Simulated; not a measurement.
Reactions of `[NH2][Mg][NH2]`.

Computed with an electronic-structure code on PBE0-D4/def2-TZVP structures; ΔE is electronic, products minus reactants. CCSD(T)/CBS is the MP2 limit (def2-TZVPP, def2-QZVPP) plus CCSD(T) − MP2 in def2-TZVPP, frozen cores. This one scheme is used for every species, atoms too. Functionals use def2-TZVPP. Open shells (•) are unrestricted, without spin–orbit coupling. For Br, Mg outer-core shells are correlated without core-valence functions, so the limit isn't a true one: a few kJ/mol of doubt a bond, and 10 to 20 or more in all where bonds break to atoms. Scalar relativity is left out up to krypton. Each species was taken in one conformer, which may not be the lowest.

| reaction | B2PLYP (kJ/mol) | CCSD/CBS(def2) (kJ/mol) | r2SCAN-D4 (kJ/mol) |
| --- | --- | --- | --- |
| `[NH2][Mg][NH2]` + HBr → `[NH2][Mg][Br]` + NH₃ | -155 | -158 | -160 |
| `[NH2][Mg][NH2]` + `CN(C)[SiH2]S` → `C[N](C)[Mg][NH2]` + `N[SiH2]S` | 19 | 20 | 21 |
| `[NH2][Mg][NH2]` + H–F → `[NH2][Mg][F]` + NH₃ | -128 | -123 | -128 |
| `[NH2][Mg][NH2]` + H₂S → `[NH2][Mg][SH]` + NH₃ | -77 | -79 | -82 |
| `[NH2][Mg][NH2]` + `CNC` → `C[N](C)[Mg][NH2]` + NH₃ | 14 | 13 | 13 |
| `[NH2][Mg][NH2]` + `[SiH3]N[SiH3]` → `[NH2][Mg][N]([SiH3])[SiH3]` + NH₃ | -35 | -44 | -43 |
| `[NH2][Mg][NH2]` + `O[SiH3]` → `[NH2][Mg][O][SiH3]` + NH₃ | -101 | -106 | -101 |
| `[NH2][Mg][NH2]` → 4 H• + Mg (atom) + 2 N• | 2075 | 2077 | 2082 |
| `[NH2][Mg][NH2]` + CH₃OH → `C[O][Mg][NH2]` + NH₃ | -62 | -64 | -63 |
| `[NH2][Mg][NH2]` + H₂ → `[NH2][MgH]` + NH₃ | 35 | 36 | 37 |

Task: Give the CCSD(T)/CBS values in the same order. (Estimate.)

Result: the program gave: -156, 21, -121, -79, 10, -46, -105, 2111, -63, 39 kJ/mol.

Largest T1 diagnostic: 0.011, for `CN(C)[SiH2]S`.

Wall-clock times of runs on species here (2 to 14 atoms): PBE0-D4/def2-TZVPP single point (20 runs), 0.05 to 23 s each on 2 to 4 threads; PBE0-D4/def2-TZVP vibrational analysis (19 runs), 0.15 s to 4.4 min each on 2 to 4 threads, plus one NVIDIA H100 GPU for one of the runs. They ran on various AMD EPYC, Arm Neoverse and Intel Xeon processors (where recorded). Some hosts and some GPUs were shared, and the program was a development build.
